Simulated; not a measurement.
Reactions of C8H11N, SMILES `CN(C)c1ccccc1`.

Isolated molecules relaxed with PBE0-D4/def2-TZVP; ΔE leaves out vibrations. CCSD(T)/CBS adds triple-zeta CCSD(T) − MP2 to the extrapolated MP2 energy (def2 sets, frozen cores). This one scheme is used for every species, atoms too. For atomizations the MP2-based limit and the directly extrapolated one differ by several kJ/mol either way, and by 10 to 25 for some Ge, Se and Sn compounds, so smaller differences from it don't rank the levels. DFT in def2-TZVPP. B3LYP here is the variant with VWN-RPA as its local correlation; programs differ in this. No spin–orbit coupling; open shells (•) take unrestricted orbitals. Spin–orbit coupling would lower the free atoms: a little for C. Bonds to Ge are less sure, by a few kJ/mol each and by 10 to 20 or more in all where they break to atoms, as the def2 sets lack core-valence functions. Scalar relativity is left out up to krypton. One conformer a species, not always the lowest.

```tsv
reaction	CCSD(T)/CBS(def2) (kJ/mol)
`CN(C)c1ccccc1` + `C[NH][AlH][NH2]` → `C[N](C)[AlH][NH2]` + `CNc1ccccc1`	0
`CN(C)c1ccccc1` + `[SiH3][NH][GeH3]` → `[SiH3][N]([GeH3])c1ccccc1` + `CNC`	?
`CN(C)c1ccccc1` + `BN[SiH2]Cl` → `BN([SiH2]Cl)c1ccccc1` + `CNC`	?
`CN(C)c1ccccc1` + `[NH2][GeH2][Cl]` → `C[NH][GeH2][Cl]` + `CNc1ccccc1`	9
`CN(C)c1ccccc1` → `[CH2]` (triplet) + `CNc1ccccc1`	406
`CN(C)c1ccccc1` + `N[SiH](N)O` → `CO[SiH](N)N` + `CNc1ccccc1`	29
`CN(C)c1ccccc1` + `OCS` → `CSCO` + `CNc1ccccc1`	-41
`CN(C)c1ccccc1` → 8 C• + 11 H• + N•	8832
```

**Question.** Fill in the missing values. (Estimate.)

**Answer.** Computed: `CN(C)c1ccccc1` + `[SiH3][NH][GeH3]` → `[SiH3][N]([GeH3])c1ccccc1` + `CNC`: +8.9 kJ/mol; `CN(C)c1ccccc1` + `BN[SiH2]Cl` → `BN([SiH2]Cl)c1ccccc1` + `CNC`: +18.4 kJ/mol.

Largest T1 diagnostic: 0.012, for `[SiH3][N]([GeH3])c1ccccc1`.

Wall-clock times of runs on species here (3 to 20 atoms): PBE0-D4/def2-TZVPP single point (16 runs), 0.5 to 15 s each on 2 to 4 threads, plus one NVIDIA H100 GPU for 5 of the runs; PBE0-D4/def2-TZVP vibrational analysis (11 runs), 1.9 s to 3.1 min each on 2 to 4 threads. They ran on various AMD EPYC, Arm Neoverse and Intel Xeon processors (where recorded). Some hosts and some GPUs were shared with other jobs. The program was a development build.
